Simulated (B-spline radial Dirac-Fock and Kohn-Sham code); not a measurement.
**Electron momentum distribution of Ra⁷⁶⁺: Compton profiles**

System: Ra⁷⁶⁺ in the configuration [Ne] 3s2.

Input file task.json (cfg lists n, l and occupation; rrms is the nuclear radius in fm):

```json
{"items": [{
  "Z": 88,
  "q": 76,
  "cfg": [[1, 0, 2], [2, 0, 2], [2, 1, 6], [3, 0, 2]],
  "A": 226,
  "rrms": 5.7211,
  "do": ["scatter"],
  "s": [0.0, 0.05, 0.1, 0.15, 0.2, 0.25, 0.3, 0.35, 0.4, 0.45, 0.5, 0.6, 0.7, 0.8, 0.9, 1.0, 1.1, 1.2, 1.4, 1.6, 1.8, 2.0, 2.5, 3.0, 3.5, 4.0, 5.0, 6.0],
  "pz": [0, 0.1, 0.14, 0.2, 0.27, 0.38, 0.53, 0.74, 1.0, 1.5, 2.0, 2.8, 4.0, 5.5, 7.8, 11.0, 15.0, 21.0, 30.0, 41.0, 58.0],
  "hv_scatter": [1000, 2000, 5000, 8047.8, 10000, 17479.3, 30000, 1000000]
}]}
```

Launch: `python xray_run.py task.json out`

Calculated with an atomic code on a B-spline grid, using the impulse approximation on configuration-average Dirac-Fock orbitals. pz is in atomic units of momentum; subshell profiles are per electron, for a selection of subshells; open shells are spread over both j values by their weights.

```csv
pz,J total,J 1s1/2,J 2p1/2,J 2p3/2,J 3s1/2
0,0.2717,0.00795,0.0135,0.0157,0.0552
0.74,0.2707,0.00795,0.0135,0.0157,0.0547
1,0.2698,0.00795,0.0135,0.0157,0.0543
1.5,0.2675,0.00794,0.0135,0.0157,0.0533
2,0.2644,0.00794,0.0135,0.0157,0.0519
2.8,0.2577,0.00793,0.0135,0.0157,0.0489
4,0.2447,0.00791,0.0135,0.0157,0.0431
5.5,0.2253,0.00788,0.0135,0.0156,0.0348
7.8,0.1947,0.00780,0.0134,0.0155,0.0222
11,0.1609,0.00766,0.0132,0.0151,0.0103
15,0.1352,0.00743,0.0126,0.0141,0.00548
21,0.1075,0.00697,0.0110,0.0117,0.00502
30,0.06695,0.00613,0.00782,0.00738,0.00247
41,0.03542,0.00501,0.00440,0.00351,0.000487
58,0.01578,0.00343,0.00161,0.000990,0.000176
```

J(0) = 0.2717. The 3s1/2 subshell gives the largest part, 41 %.

Mean momentum ⟨p⟩ by subshell (a.u.): 1s1/2 102, 2s1/2 37.2, 2p1/2 48.1, 2p3/2 39.9, 3s1/2 20.5.
